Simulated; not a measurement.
## Nudged elastic band run: ClFH$_{4}$OSn

input.yaml

```yaml
crystal:
  periodic: [false, false, false]
  atoms:
    - { symbol: Sn, position_ang: [-0.047083, -0.125107, -0.090863] }
    - { symbol: Cl, position_ang: [-0.25428, -0.053695, 2.305728] }
    - { symbol: H, position_ang: [1.577129, 0.01307, -0.542775] }
    - { symbol: O, position_ang: [-1.069276, 1.389851, -0.841143] }
    - { symbol: H, position_ang: [-2.022741, 1.238428, -0.769343] }
    - { symbol: H, position_ang: [-0.865436, -1.588041, -0.454946] }
    - { symbol: F, position_ang: [1.262334, 2.188039, 1.144407] }
    - { symbol: H, position_ang: [0.848654, 1.769756, 1.874134] }
basis:
  gaussian: { orbitals: def2-SVP }
hamiltonian:
  xc: r2scan
  dispersion: d4
neb:
  order_check: false
  images: 7
  f_tol: 0.05
  max_iterations: 60
  final_atoms:
    - { symbol: Sn, position_ang: [0.41052538, 0.07674163, -0.48062738] }
    - { symbol: Cl, position_ang: [-1.15521168, 1.15826936, 2.50737587] }
    - { symbol: H, position_ang: [1.46513158, 0.26333979, -1.79935717] }
    - { symbol: O, position_ang: [-1.12668709, 1.2520206, -0.8315844] }
    - { symbol: H, position_ang: [-1.63687764, 1.37277028, -0.01233358] }
    - { symbol: H, position_ang: [0.02817702, -1.46783579, 0.13029002] }
    - { symbol: F, position_ang: [1.35003117, 0.9503521, 1.04057375] }
    - { symbol: H, position_ang: [0.09421226, 1.22664303, 2.07086189] }
  initial_path:
    images:
      - { positions_ang: [[-0.047083, -0.125107, -0.090863], [-0.25428, -0.053695, 2.305728], [1.577129, 0.01307, -0.542775], [-1.069276, 1.389851, -0.841143], [-2.022741, 1.238428, -0.769343], [-0.865436, -1.588041, -0.454946], [1.262334, 2.188039, 1.144407], [0.848654, 1.769756, 1.874134]] }
      - { positions_ang: [[-0.03438935, -0.09566411, -0.0644625], [-0.18865872, -0.02522562, 2.42277334], [1.59372216, 0.00728044, -0.54894383], [-1.03489504, 1.43467675, -0.79965834], [-1.98912447, 1.26040129, -0.79954832], [-0.85077505, -1.55266933, -0.47328228], [1.1480109, 2.11759242, 1.02105715], [0.78541057, 1.68590917, 1.86726378]] }
      - { positions_ang: [[-0.02169571, -0.06622123, -0.03806199], [-0.12303744, 0.00324377, 2.53981867], [1.61031532, 0.00149087, -0.55511265], [-1.00051409, 1.4795025, -0.75817367], [-1.95550793, 1.28237457, -0.82975365], [-0.8361141, -1.51729766, -0.49161857], [1.0336878, 2.04714584, 0.8977073], [0.72216715, 1.60206234, 1.86039356]] }
      - { positions_ang: [[-0.00900206, -0.03677834, -0.01166149], [-0.05741616, 0.03171315, 2.65686401], [1.62690848, -0.00429869, -0.56128148], [-0.96613313, 1.52432825, -0.71668901], [-1.9218914, 1.30434786, -0.85995897], [-0.82145315, -1.48192599, -0.50995485], [0.9193647, 1.97669926, 0.77435746], [0.65892372, 1.5182155, 1.85352334]] }
      - { positions_ang: [[0.00369158, -0.00733546, 0.01473901], [0.00820512, 0.06018254, 2.77390935], [1.64350164, -0.01008825, -0.5674503], [-0.93175217, 1.56915401, -0.67520435], [-1.88827487, 1.32632114, -0.8901643], [-0.8067922, -1.44655432, -0.52829114], [0.8050416, 1.90625268, 0.65100761], [0.5956803, 1.43436867, 1.84665312]] }
      - { positions_ang: [[0.10540003, 0.01368381, -0.10910259], [-0.28264908, 0.33470424, 2.70727598], [1.59890913, 0.05826876, -0.87542702], [-0.9804859, 1.48987065, -0.71429936], [-1.82542556, 1.33793343, -0.67070662], [-0.5980499, -1.45187469, -0.36364585], [0.94128899, 1.66727753, 0.74839914], [0.47031329, 1.38243726, 1.90270531]] }
      - { positions_ang: [[0.20710848, 0.03470309, -0.23294418], [-0.57350328, 0.60922595, 2.64064261], [1.55431661, 0.12662577, -1.18340373], [-1.02921963, 1.4105873, -0.75339438], [-1.76257625, 1.34954571, -0.45124894], [-0.38930759, -1.45719506, -0.19900056], [1.07753638, 1.42830239, 0.84579068], [0.34494628, 1.33050585, 1.95875751]] }
      - { positions_ang: [[0.30881693, 0.05572236, -0.35678578], [-0.86435748, 0.88374766, 2.57400924], [1.5097241, 0.19498278, -1.49138045], [-1.07795336, 1.33130395, -0.79248939], [-1.69972694, 1.36115799, -0.23179126], [-0.18056529, -1.46251543, -0.03435527], [1.21378378, 1.18932724, 0.94318221], [0.21957927, 1.27857444, 2.0148097]] }
      - { positions_ang: [[0.41052538, 0.07674163, -0.48062738], [-1.15521168, 1.15826936, 2.50737587], [1.46513158, 0.26333979, -1.79935717], [-1.12668709, 1.2520206, -0.8315844], [-1.63687764, 1.37277028, -0.01233358], [0.02817702, -1.46783579, 0.13029002], [1.35003117, 0.9503521, 1.04057375], [0.09421226, 1.22664303, 2.07086189]] }
```

Command:

```bash
$ dft run input.yaml --threads 2 --pin off --max-ram 3072MiB --backend cpu --events-out ev --progress --plain --runs-dir out
```

Output, in part (warnings, iteration lines, the closing report on the highest movable image, with atoms numbered from 0):

```
NEB end point (image 0): max|allowed force component| = 2.793e-2 eV/Å (the criterion of neb.relax_end_points is 1.000e-2)
NEB end point (image 8): max|allowed force component| = 1.311e-2 eV/Å (the criterion of neb.relax_end_points is 1.000e-2)
NEB iter   1: max|band force component| = 1.548e1 eV/Å  barrier→ = 2.2651 eV  barrier← = 2.1168 eV  Δτ_max = 0.2000 Å  (251 SCF iters)
NEB iter   2: max|band force component| = 2.474e0 eV/Å  barrier→ = 0.9491 eV  barrier← = 0.8008 eV  Δτ_max = 0.2000 Å  (238 SCF iters)
NEB iter   3: max|band force component| = 1.344e0 eV/Å  barrier→ = 0.7186 eV  barrier← = 0.5703 eV  Δτ_max = 0.1967 Å  (220 SCF iters)
NEB iter   4: max|band force component| = 1.165e0 eV/Å  barrier→ = 0.6560 eV  barrier← = 0.5077 eV  Δτ_max = 0.1963 Å  (239 SCF iters)
NEB iter   5: max|band force component| = 1.050e0 eV/Å  barrier→ = 0.6292 eV  barrier← = 0.4809 eV  Δτ_max = 0.1985 Å  (213 SCF iters)
NEB iter   6: max|band force component| = 7.100e-1 eV/Å  barrier→ = 0.5821 eV  barrier← = 0.4338 eV  Δτ_max = 0.1986 Å  (212 SCF iters)
NEB iter   7: max|band force component| = 5.463e-1 eV/Å  barrier→ = 0.5723 eV  barrier← = 0.4240 eV  Δτ_max = 0.1486 Å  (212 SCF iters)
NEB iter   8: max|band force component| = 4.858e-1 eV/Å  barrier→ = 0.5468 eV  barrier← = 0.3985 eV  CI = image 4  Δτ_max = 0.1971 Å  (210 SCF iters)
NEB iter   9: max|band force component| = 3.292e-1 eV/Å  barrier→ = 0.5196 eV  barrier← = 0.3713 eV  CI = image 4  Δτ_max = 0.1879 Å  (205 SCF iters)
NEB iter  10: max|band force component| = 3.663e-1 eV/Å  barrier→ = 0.4782 eV  barrier← = 0.3300 eV  CI = image 4  Δτ_max = 0.0942 Å  (204 SCF iters)
NEB iter  11: max|band force component| = 1.977e-1 eV/Å  barrier→ = 0.4493 eV  barrier← = 0.3010 eV  CI = image 4  Δτ_max = 0.1983 Å  (210 SCF iters)
NEB iter  12: max|band force component| = 1.923e-1 eV/Å  barrier→ = 0.4325 eV  barrier← = 0.2842 eV  CI = image 4  Δτ_max = 0.1988 Å  (203 SCF iters)
NEB iter  13: max|band force component| = 4.166e-1 eV/Å  barrier→ = 0.4189 eV  barrier← = 0.2706 eV  CI = image 4  Δτ_max = 0.0996 Å  (205 SCF iters)
NEB iter  14: max|band force component| = 1.379e-1 eV/Å  barrier→ = 0.4192 eV  barrier← = 0.2709 eV  CI = image 4  Δτ_max = 0.2000 Å  (207 SCF iters)
NEB iter  15: max|band force component| = 1.735e-1 eV/Å  barrier→ = 0.4191 eV  barrier← = 0.2708 eV  CI = image 4  Δτ_max = 0.0997 Å  (206 SCF iters)
NEB iter  16: max|band force component| = 8.660e-2 eV/Å  barrier→ = 0.4181 eV  barrier← = 0.2698 eV  CI = image 4  Δτ_max = 0.1985 Å  (210 SCF iters)
NEB iter  17: max|band force component| = 1.831e-1 eV/Å  barrier→ = 0.4179 eV  barrier← = 0.2696 eV  CI = image 4  Δτ_max = 0.0994 Å  (201 SCF iters)
NEB iter  18: max|band force component| = 7.746e-2 eV/Å  barrier→ = 0.4180 eV  barrier← = 0.2697 eV  CI = image 4  Δτ_max = 0.1338 Å  (196 SCF iters)
NEB iter  19: max|band force component| = 1.101e-1 eV/Å  barrier→ = 0.4180 eV  barrier← = 0.2697 eV  CI = image 4  Δτ_max = 0.0621 Å  (193 SCF iters)
NEB iter  20: max|band force component| = 1.482e-1 eV/Å  barrier→ = 0.4180 eV  barrier← = 0.2697 eV  CI = image 4  Δτ_max = 0.0163 Å  (179 SCF iters)
NEB iter  21: max|band force component| = 5.340e-2 eV/Å  barrier→ = 0.4180 eV  barrier← = 0.2697 eV  CI = image 4  Δτ_max = 0.0047 Å  (168 SCF iters)
NEB iter  22: max|band force component| = 1.089e-2 eV/Å  barrier→ = 0.4180 eV  barrier← = 0.2697 eV  CI = image 4  Δτ_max = 0.0000 Å  (355 SCF iters)
Total energy: -23175.30112562 eV, -851.6766075832 hartree
Atom 0 at     0.204167     0.151593    -0.253864 Å, force    -0.000974     0.000709    -0.000933 eV/Å
Atom 1 at    -1.005546     0.869499     2.168465 Å, force    -0.000000    -0.000121     0.000255 eV/Å
Atom 2 at     1.457681     0.432699    -1.377196 Å, force    -0.000157    -0.000110     0.000229 eV/Å
Atom 3 at    -1.231937     1.268159    -1.011627 Å, force     0.000788    -0.000456    -0.000630 eV/Å
Atom 4 at    -1.909163     1.416149    -0.331819 Å, force     0.000317    -0.000307     0.000718 eV/Å
Atom 5 at    -0.083633    -1.457667     0.222950 Å, force    -0.000104    -0.000005     0.000010 eV/Å
Atom 6 at     1.452675     1.038378     1.277286 Å, force     0.000049     0.000124     0.000301 eV/Å
Atom 7 at     0.545057     1.113491     1.931004 Å, force     0.000081     0.000165     0.000049 eV/Å
Dipole moment:     0.175286    -0.355585    -0.221841 e Å
```

It converged. Beside the main top the profile has a ripple of under 15 meV (maxima at images 1, 4), which may be a very shallow well or noise. A vibrational analysis at the climbing image gives one clearly imaginary mode, 215i cm⁻¹: a first-order saddle point. The orbitals stay closed-shell, which can raise the energy where a bond breaks towards radicals; this wasn't checked here.

Final band (atoms are numbered from 1 in the order of the input):

| image | path coordinate (Å) | energy (kJ/mol) | Sn1–Cl2 (Å) | F7–H8 (Å) | Sn1–F7 (Å) |
| --- | --- | --- | --- | --- | --- |
| 0 | 0.00 | 0.0 | 2.41 | 0.94 | 2.93 |
| 1 | 1.32 | 4.8 | 2.40 | 0.93 | 3.36 |
| 2 | 2.64 | 4.0 | 2.40 | 0.93 | 3.36 |
| 3 | 3.96 | 5.5 | 2.46 | 0.95 | 2.61 |
| 4 | 5.28 | 40.3 | 2.80 | 1.12 | 2.17 |
| 5 | 5.56 | 33.0 | 2.99 | 1.33 | 2.07 |
| 6 | 5.85 | 21.5 | 3.21 | 1.49 | 2.02 |
| 7 | 6.13 | 15.6 | 3.41 | 1.60 | 2.00 |
| 8 | 6.42 | 14.3 | 3.54 | 1.65 | 1.99 |

Time of the run: 8.5 min on 2 threads of Arm Neoverse V1 (shared host), peak memory 0.15 GiB.
